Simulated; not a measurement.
Computed with an electronic-structure code on PBE0-D4/def2-TZVP structures; ΔE is electronic, products minus reactants. CCSD(T)/CBS is the MP2 limit (def2-TZVPP, def2-QZVPP) plus CCSD(T) − MP2 in def2-TZVPP, frozen cores. This one scheme is used for every species. Functionals use def2-TZVPP. For Ge outer-core shells are correlated without core-valence functions, which leaves a few kJ/mol of doubt a bond. Scalar relativity is left out up to krypton. Each species was taken in one conformer, which may not be the lowest.

`C=C[N]([GeH3])C(C)(C)C` + `O[Si]O` → `CC(C)(C)O[Si]O` + `C=C[NH][GeH3]`  (substitution at a C–N bond)

```json
{"level": "revPBE-D4", "ΔE (kcal/mol)": "0.2"}
{"level": "BLYP-D4", "ΔE (kcal/mol)": "-2.0"}
{"level": "r2SCAN0-D4", "ΔE (kcal/mol)": "-1.7"}
{"level": "r2SCANh", "ΔE (kcal/mol)": "-2.8"}
{"level": "CAM-B3LYP", "ΔE (kcal/mol)": "-5.0"}
{"level": "MP2/def2-TZVPP", "ΔE (kcal/mol)": "2.7"}
{"level": "CCSD/def2-TZVPP", "ΔE (kcal/mol)": "-0.3"}
{"level": "CCSD(T)/def2-TZVPP", "ΔE (kcal/mol)": "0.8"}
```

What does CCSD(T)/CBS give? (Best estimate.)

The calculation gave: +0.8 kcal/mol. The listed levels differ from it by -0.6, -2.8, -2.5, -3.6, -5.8, 1.9, -1.1, 0.0 kcal/mol.

Largest T1 diagnostic among the species: 0.015.

The D4 term adds +3.8 kcal/mol with B3LYP and +2.2 kcal/mol with PBE0; it sums over pairs of atoms, weighted by their polarisabilities, and B3LYP, whose exchange is more repulsive, gets the larger term. Leaving LDA and LC-ωPBE aside and taking each functional with its dispersion term where it has one, the values, not all of them listed here, spread over 3.2 kcal/mol, from B2PLYP to revPBE-D4. LDA lies +4.2 kcal/mol from PBE without D4. At CCSD(T), def2-SVP lies −2.3 kcal/mol from the extrapolated value and def2-TZVPP −0.0 kcal/mol.

CCSD(T)/CBS has its own doubt, a few kJ/mol and more with outer-core shells, so smaller differences from it don't rank the levels.

B3LYP here is the variant with VWN-RPA as its local correlation; programs differ in this.

Wall times of runs on species here (5 to 23 atoms): BLYP-D4/def2-TZVPP single point (4 runs), 0.55 to 11 s each on 2 to 4 threads, plus one NVIDIA H100 GPU for 2 of the runs; CCSD(T)/def2-SVP single point (4 runs), 0.4 to 16 s each on 2 to 4 threads, plus one NVIDIA H100 GPU for 2 of the runs; MP2/def2-QZVPP single point (3 runs), 12 to 22 s each on 2 to 4 threads, plus one NVIDIA H100 GPU for 2 of the runs; CCSD(T)/def2-QZVPP single point, 2.1 min on 2 threads. They ran on AMD EPYC 7R13 or Arm Neoverse V1 (where recorded). Some hosts and some GPUs were shared, and the program was a development build.
